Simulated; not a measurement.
Z-matrix (Å, degrees):
```
C
Si 1 1.874
H 1 1.093 2 110.5
H 1 1.094 2 110.6 3 119.2
H 1 1.092 2 111.4 3 -120.7
N 2 1.731 1 108.5 3 -178.8
Ga 2 2.414 1 114.1 3 61.2
H 2 1.505 1 105.9 3 -56.1
H 6 1.009 2 119.8 1 57.2
H 6 1.007 2 119.2 1 -161.6
H 7 1.580 2 121.4 1 143.9
H 7 1.577 2 122.4 1 -37.3
```

Charge 0, multiplicity 1.

Task: List the PBE/def2-TZVPP orbital energies in eV (the Gaussian-basis code of the program). (An estimate is asked.)

Result: the program gave: Occupied: -10093.43, -1779.38, -1233.38, -1093.11, -1092.98, -1092.98, -379.88, -268.45, -143.09, -137.06, -97.76, -97.40, -97.40, -93.81, -93.79, -93.77, -20.91, -19.75, -19.61, -19.61, -19.47, -19.40, -17.12, -12.59, -11.96, -10.61, -10.06, -9.75, -8.95, -7.85, -7.06, -6.25, -5.71. Lowest empty: -2.66, -0.35, 0.20, 0.38, 1.30, 1.73, 1.90, 1.95.
